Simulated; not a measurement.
Species: CH4Al, charge 0, doublet. CH4Al (SMILES [CH3][AlH], doublet).
B3LYP-D3(BJ)/def2-TZVP minimum from the program:
```
C
H 1 1.0899
H 1 1.0956 2 108.34
H 1 1.0956 2 108.34 3 115.78
Al 1 1.9732 2 114.42 3 -122.11
H 5 1.6066 1 117.21 2 180.00
```
Charge 0, spin multiplicity 2.

Atomisation energy term by term, kcal/mol (programs: the program). Open shells are spin-unrestricted; no spin-orbit coupling. Correlated methods leave the cores frozen. Rows without X2C or -DK are non-relativistic. CBS(X,Y): correlation extrapolated as X^-3, Hartree-Fock from the larger set. A bracket is a step between two methods taken in the basis named. 'core' is core correlation in cc-pwCVTZ (1s frozen past Ne), 'X2C' scalar relativity in cc-pVTZ-DK, both at CCSD(T). Where a partner has so few electrons that a lower coupled-cluster level is exact, that level stands in. The spin of CH4Al ([CH3][AlH], doublet) was assumed, and the state is the lowest solution found for it.

```
term                                                basis  kcal/mol
-----------------------  --------------------------------  --------
Hartree-Fock                                  cc-pV(Q+d)Z    333.02
CCSD correlation             CBS(cc-pV(T+d)Z,cc-pV(Q+d)Z)     92.55
(T)                          CBS(cc-pV(T+d)Z,cc-pV(Q+d)Z)      4.43
CCSDT(Q) - CCSD(T)                            cc-pV(T+d)Z      0.09
core correlation                                cc-pwCVTZ      0.41
scalar relativity                         X2C, cc-pVTZ-DK     -0.53
minus zero-point energy  B3LYP-D3(BJ)/def2-TZVP, harmonic    -25.09
sum: D0                                                       404.9
```

The step beyond CCSD(T) by other levels: CCSDT(Q) in cc-pV(D+d)Z 0.24 kcal/mol.
